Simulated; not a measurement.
Program: an electronic-structure code. Geometries: PBE0-D4/def2-TZVP. ΔE: electronic, gas phase. CCSD(T)/CBS adds triple-zeta CCSD(T) − MP2 to the extrapolated MP2 energy (def2 sets, frozen cores). This one scheme is used for every species. DFT in def2-TZVPP. For Br outer-core shells are correlated without core-valence functions, which leaves a few kJ/mol of doubt a bond. Scalar relativity is left out up to krypton. One conformer a species, not always the lowest.

`O[SiH2]B(F)Br` + CH₃OH → `COB(F)Br` + `O[SiH3]`  (cleavage of the B–Si bond)

```csv
level,ΔE (kJ/mol)
B2PLYP,-164.7
r2SCANh,-160.5
```

Question: What does CCSD(T)/CBS give? (Estimate.)

Answer: The calculation gave: -158.2 kJ/mol. The listed levels differ from it by -6.5, -2.3 kJ/mol.

Largest T1 diagnostic among the species: 0.012.

Leaving LDA and LC-ωPBE aside and taking each functional with its dispersion term where it has one, the values, not all of them listed here, spread over 24.9 kJ/mol, from BHLYP-D4 to revPBE-D4. LDA lies −12.7 kJ/mol from PBE without D4. From PBE to PBE0 (25 % exact exchange), in def2-TZVPP and without D4, ΔE moves by −7.3 kJ/mol.

CCSD(T)/CBS has its own doubt, a few kJ/mol and more with outer-core shells, so smaller differences from it don't rank the levels.

Wall-clock times of runs on species here (6 to 8 atoms): revPBE-D4/def2-TZVPP single point (4 runs), 0.8 to 1.9 s each; CCSD(T)/def2-TZVPP single point (4 runs), 5.5 s to 2.8 min each. They ran on 2 to 4 threads of Arm Neoverse V1 (where recorded). Some hosts were shared with other jobs. The program was a development build.
